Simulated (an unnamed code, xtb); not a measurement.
## C3H5FGe: which of two structures lies lower

We compare a, a singlet given by its coordinates, with b, a singlet given by its coordinates. Both are isolated molecules in the gas phase, relaxed with PBE-D3(BJ)/def2-SVP.

a (Å):

```xyz
10

C    -1.7819    0.7984   -2.1016
C    -0.8586    0.5064   -1.0631
C    -1.2408   -0.2028    0.1062
F    -0.3887   -2.0500   -2.3373
Ge   -1.9308   -1.4140   -1.6712
H    -1.4108    1.1721   -3.0676
H    -2.8216    1.0747   -1.8539
H     0.2064    0.4501   -1.3496
H    -0.4652   -0.5775    0.7906
H    -2.2290   -0.0210    0.5634
```

Close contacts (Å): C1–C2 1.42, C1–Ge5 2.26, C2–C3 1.42, C2–Ge5 2.28, C3–Ge5 2.26, F4–Ge5 1.80, C1–H6 1.10, C1–H7 1.10, C2–H8 1.10, C3–H9 1.10, C3–H10 1.10.

b (Å):

| atom | x (Å) | y (Å) | z (Å) |
| --- | --- | --- | --- |
| C | -2.1002 | 0.4652 | -0.9904 |
| C | -1.8026 | 0.1247 | 0.4344 |
| C | -1.9764 | -1.0825 | 1.0332 |
| F | -0.9721 | 0.3205 | 3.2431 |
| Ge | -1.5267 | -1.3619 | 2.9455 |
| H | -1.1857 | 0.8368 | -1.5029 |
| H | -2.4997 | -0.3974 | -1.5588 |
| H | -2.8327 | 1.3001 | -1.0483 |
| H | -1.3992 | 0.9449 | 1.0609 |
| H | -2.3785 | -1.9218 | 0.4305 |

Close contacts (Å): C1–C2 1.49, C2–C3 1.36, C3–Ge5 1.98, F4–Ge5 1.80, C1–H6 1.11, C1–H7 1.11, C1–H8 1.11, C2–H9 1.11, C3–H10 1.11.

Energies in hartree; the thermal terms are from PBE-D3(BJ)/def2-SVP harmonic frequencies (ideal gas, rigid rotor, one conformer each, 200 K, 1 atm) and include the zero-point energy:

|  | a | b |
| --- | --- | --- |
| E, CCSD(T)/def2-SVP | −2291.752388 | −2291.753810 |
| E, MP2/def2-SVP | −2291.696428 | −2291.691885 |
| E, MP2/def2-TZVPP | −2292.400050 | −2292.386709 |
| zero-point energy | 0.069595 | 0.069490 |
| H(200 K) − E | 0.073564 | 0.073856 |
| G(200 K) − E | 0.050923 | 0.050133 |

Task: Correct the CCSD(T) difference for the basis set by the MP2 change, then work out ΔE, ΔE₀, ΔH and ΔG for a → b in kcal/mol (1 Eh = 627.51 kcal/mol) and the equilibrium ratio [b]/[a].

Result: 1. Differences b − a: CCSD(T) −0.001422, MP2 in the small set +0.004543, MP2 in the large set +0.013341 Eh.
2. ΔE = −0.001422 + (+0.013341 − (+0.004543)) = +0.007376 Eh = +4.63 kcal/mol.
3. ΔE₀ = ΔE + ΔZPE = +0.007376 + (−0.000105) Eh = +4.56 kcal/mol.
4. ΔH = ΔE + (+0.000292) Eh = +4.81 kcal/mol.
5. ΔG = ΔE + (−0.000790) Eh = +4.13 kcal/mol, so ΔS = (ΔH − ΔG)/T = +14.2 J/(mol K).
6. kT = 0.6334 mEh, so K = [b]/[a] = exp(−ΔG/kT) = exp(−10.40) ≈ 3.0 × 10^−5.

The sums favour a, but ΔE leans on the basis-set step (CCSD(T) alone has the other sign or is under 1 kcal/mol), so the order isn't settled. An error of 1 kcal/mol in ΔG would change K by a factor of 12. The basis-set step is large, which makes the value less sure. GFN2-xTB found them nearly level. HF/STO-3G, HF/def2-SVP, CCSD(T)/def2-SVP gave ΔE the other sign. Mirror images and further conformers aren't counted.

Other levels gave ΔE = 0.0 (GFN2-xTB); −12.8 (HF/STO-3G, GFN2-xTB geometries); +5.4 (r2SCAN-D4/def2-SVP, GFN2-xTB geometries); +5.5 (PBE-D3(BJ)/def2-SVP); −8.4 (HF/def2-SVP); +2.9 (MP2/def2-SVP); −0.9 (CCSD(T)/def2-SVP) kcal/mol. The correlated steps freeze 13 core orbitals; the filled d shell of Ge is correlated, in a basis made for valence electrons. Programs: unnamed code, xtb 6.7.1.

Wall-clock times with 10 atoms in the input: unnamed code (12 runs), 1.3 s to 4.5 min each. They ran on 2 threads of AMD EPYC (Zen 3). Each time covers all that its run computed. The hosts were shared, and the unnamed code was a development build.
